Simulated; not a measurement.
`[F][Zn][N]([SiH3])[SiH3]` + H₂ → `[SiH3][N]([SiH3])[ZnH]` + H–F at 700 K and 1 bar (hydrogenolysis of a Zn–F bond).

Calculated with an electronic-structure code (gas phase, PBE0-D4/def2-TZVP geometries, no zero-point term in ΔE). CBS: MP2 limit from def2 TZ/QZ plus the TZ coupled-cluster correction, frozen cores. This one scheme is used for every species. Scalar relativity is left out up to krypton. Each species was taken in one conformer, which may not be the lowest.

| species | CCSD(T)/CBS energy (Eh) | H − E (kJ/mol) | S (J/(mol·K)) |
| --- | --- | --- | --- |
| `[F][Zn][N]([SiH3])[SiH3]` | -2514.72709 | 245.9 | 539.6 |
| H₂ | -1.17544 | 46.8 | 155.3 |
| `[SiH3][N]([SiH3])[ZnH]` | -2415.49005 | 251.8 | 503.5 |
| H–F | -100.39570 | 45.2 | 198.5 |

H − E and S are ideal-gas, rigid-rotor, harmonic terms from PBE0-D4/def2-TZVP, for one conformer and one mirror image of each species. For small species the MP2-based limit differs from directly extrapolated CCSD(T) by up to some mEh (0.8 for H₂); such offsets cancel only in part. 1 Eh = 2625.50 kJ/mol, R = 8.31446 J/(mol·K).

**Question.** By hand: ΔE, ΔH, ΔS and ΔG.

**Answer.** ΔE = (-2415.49005) + (-100.39570) − (-2514.72709) − (-1.17544) = 0.01678 Eh = 44.1 kJ/mol. Δ(H − E) = 251.8 + 45.2 − 245.9 − 46.8 = 4.3, so ΔH = 48.4 kJ/mol. ΔS = 503.5 + 198.5 − 539.6 − 155.3 = 7.1 J/(mol·K). ΔG = 48.4 − 700 × (7.1)/1000 = 43.4 kJ/mol.

**Question.** By hand: the equilibrium constant, and the temperature at which ΔG would vanish if ΔH and ΔS stayed fixed.

**Answer.** log₁₀ K = −ΔG/(RT ln 10) = -3.2. ΔG = 0 at ΔH/ΔS = 6817 K, far beyond where these terms or the molecules hold.

The number of gas molecules stays the same, so ΔS is small and ΔH decides. A doubt of 5 kJ/mol in ΔE shifts log₁₀ K by 0.4 here. Other conformers and mirror images would add mixing entropy, several J/(mol·K) or more a flexible species. Modes under 60 cm⁻¹, often nearly free rotors, make the harmonic entropy too high. These are equilibria of isolated gas molecules and say nothing of rates. Largest T1 diagnostic: 0.016 (customary marks: 0.02 for closed shells, 0.045 for open ones).

Wall times of runs on species here (2 to 11 atoms): PBE0-D4/def2-TZVP relaxation (4 runs), 0.15 to 31 s each; PBE0-D4/def2-TZVP vibrational analysis (4 runs), 0.15 s to 2.8 min each. They ran on 2 to 4 threads of Arm Neoverse V2 or Intel Xeon 6975P-C (where recorded). Some hosts were shared, and the program was a development build.
